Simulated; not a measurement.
Reaction (redistribution): `C[B](C)[SnH3]` + `N[CH](F)[GeH3]` → `C[B](C)[GeH3]` + `N[CH](F)[SnH3]`

Program: an electronic-structure code. Geometries: PBE0-D4/def2-TZVP. ΔE: electronic, gas phase. CBS: MP2 limit from def2 TZ/QZ plus the TZ coupled-cluster correction, frozen cores. Functionals use def2-TZVPP. Elements past krypton have def2 core potentials. For Ge, Sn outer-core shells are correlated without core-valence functions, which leaves a few kJ/mol of doubt a bond. Scalar relativity is left out up to krypton. One conformer a species, not always the lowest.

| level | ΔE (kJ/mol) |
| --- | --- |
| ωB97M-V | 7.7 |
| PBE | 5.1 |
| PBE0 | 7.1 |
| HF/def2-TZVPP | 10.9 |
| SCS-MP2/def2-TZVPP | 10.0 |
| HF/def2-QZVPP | 11.2 |
| MP2/CBS(def2) | 10.9 |
| CCSD/CBS(def2) | 9.1 |

Question: What does CCSD(T)/CBS give? (An estimate is asked.)

Answer: The calculation gave: +8.6 kJ/mol. The listed levels differ from it by -0.9, -3.5, -1.5, 2.3, 1.4, 2.6, 2.3, 0.5 kJ/mol.

Largest T1 diagnostic among the species: 0.013.

CCSD(T)/CBS has its own doubt, a few kJ/mol and more with outer-core shells, so smaller differences from it don't rank the levels.

Wall-clock times of runs on species here (10 to 13 atoms): PBE0-D4/def2-TZVPP single point (4 runs), 2.1 to 2.6 s each; PBE0-D4/def2-TZVP vibrational analysis, 2.8 min. They ran on 4 threads of Arm Neoverse V2 or Intel Xeon 6975P-C (where recorded). Some hosts were shared, so the times are rough. The program was a development build.
